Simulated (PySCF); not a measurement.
Work out the structure from these simulated measurements.

Formula: C9H16O.

- NMR, other nuclei: isotropic shieldings of nuclei other than C and H, by class: 295 (1 O) ppm [GIAO PBE0/pcSseg-1]
- Dipole: 1.09 D [PBE0/pcSseg-1]
- Rotational structure: rotational constants A, B, C: 2.318, 1.133, 1.012 GHz [PBE0-D3(BJ)/def2-SVP]
- 1H NMR: chemical shifts (computed TMS as zero) by class: 3.24 (3 H), 2.73 (1 H), 2.16 (1 H), 1.82 (1 H), 1.80 (1 H), 1.68 (1 H), 1.61 (1 H), 1.60 (1 H), 1.38 (1 H), 1.37 (1 H), 1.34 (1 H), 1.19 (1 H), 1.03 (1 H), 0.96 (1 H) ppm [GIAO PBE0/pcSseg-1]
- 13C NMR: chemical shifts (computed TMS as zero) by class: 81.1 (1 C), 55.7 (1 C), 37.2 (1 C), 36.6 (1 C), 33.1 (1 C), 31.4 (1 C), 30.0 (1 C), 28.7 (1 C), 28.2 (1 C) ppm [GIAO PBE0/pcSseg-1]

The electronic properties come from PySCF, for the isolated species, density fitting. Levels stand in brackets. Isolated species at its PBE0-D3(BJ)/def2-SVP geometry (one conformer only). NMR values are class means; diastereotopic atoms form classes of their own.

Question: Propose a structure and show how it fits.

Answer: Numbering: `[CH3:1][O:2][C@@H:3]1[CH2:4][CH2:5][C@H:6]2[CH2:7][CH2:8][C@@H:9]1[CH2:10]2`. Its formula, C9H16O, gives 2 degrees of unsaturation: 2 rings and 0 π bonds in the structure found. 9 carbons fall into 9 classes; from least to most shielded: ring sp3 carbon bound to oxygen [C3] (81.1 ppm), methoxy carbon [C1] (55.7 ppm), sp3 carbon at a ring junction [C6] (37.2 ppm), sp3 carbon at a ring junction [C9] (36.6 ppm), ring CH2 carbon [C10] (33.1 ppm), ring CH2 carbon [C5] (31.4 ppm), ring CH2 carbon [C7] (30.0 ppm), ring CH2 carbon [C8] (28.7 ppm), ring CH2 carbon [C4] (28.2 ppm). Hydrogen classes from least to most shielded: 3 H on a methoxy carbon, C1 (3.24 ppm, a mean of values up to 0.9 ppm apart in this geometry), 1 H on an sp3 carbon bound to oxygen, C3 (2.73 ppm), 1 H on an sp3 carbon at a ring junction, C9 (2.16 ppm), 1 H on an sp3 carbon at a ring junction, C6 (1.82 ppm), 1 H on a ring CH2 carbon, C10 (1.80 ppm), 1 H on a ring CH2 carbon, C5 (1.68 ppm), 1 H on a ring CH2 carbon, C7 (1.61 ppm), 1 H on a ring CH2 carbon, C8 (1.60 ppm), 1 H on a ring CH2 carbon, C4 (1.38 ppm), 1 H on a ring CH2 carbon, C7 (1.37 ppm), 1 H on a ring CH2 carbon, C4 (1.34 ppm), 1 H on a ring CH2 carbon, C8 (1.19 ppm); 2 more classes are left out. The other shieldings belong to: 295 ppm, ether oxygen [O2]. The optimised geometry has point group C1 and is an asymmetric top. Structure: `CO[C@@H]1CC[C@H]2CC[C@@H]1C2`. Computed isomers that give other values at the same levels: `CCC[C@]12CC[C@H](CC1)O2` (rotational constant A: 2.944 GHz; this holds for the one conformer computed); `CO[C@]12CCC[C@H]1CCC2` (13C chemical shifts (computed TMS as zero) by class: 95.5 (1 C), 53.9 (1 C), 51.2 (1 C), 35.2 (2 C), 34.9 (2 C), 27.7 (2 C) ppm); `CCO[C@H]1CCCC12CC2` (rotational constant A: 1.989 GHz; this holds for the one conformer computed). The assignments are read from this structure; whether some other isomer fits the data as well wasn't checked. The mirror image fits equally.

Wall-clock times with 26 atoms in the input: PBE0/pcSseg-1 NMR shielding (2 runs), 83 s to 3 min each; PBE0-D3(BJ)/def2-SVP geometry optimisation (3 runs), 2.2 to 2.6 min each. They ran on one thread of AMD EPYC (where recorded). The times give a sense of scale, and aren't a controlled comparison. Some hosts were shared with other jobs, which can slow a run.
